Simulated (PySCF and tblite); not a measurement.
Results of a calculation; reference values are marked as such.
¹⁹F shifts (ppm against CFCl3, high frequency positive) of molecules with one F atom, averaged over conformers at 298.15 K: GIAO PBE0/pcSseg-1 on PBE0-D3(BJ)/def2-SVP geometries, unscaled (PySCF, tblite).

Problem. Order them from the most to the least shielded.
A. FC1COCOC1 (F bonded to C that bears C, C, F, H)
B. FC1CCOCC1 (F bonded to C that bears C, C, F, H)
C. FC/C=C\Br (F bonded to C that bears C, F, H, H)
D. FC1OCCCO1 (F bonded to C that bears F, O, O, H)
E. Oc1ccccc1F (F bonded to C that bears C, C, F)

Solution. C (-253 ppm), A (-221 ppm), B (-199 ppm), E (-158 ppm), D (-124 ppm).

Absolute values at such a level can be off by tens of ppm, and so can differences between unlike surroundings.

For scale, the study of FC/C=C\Br took 21 s on 1 thread of Arm Neoverse V1, on a host shared with other jobs (rough), launched as `OMP_NUM_THREADS=1 python ens_run.py task.json out`.
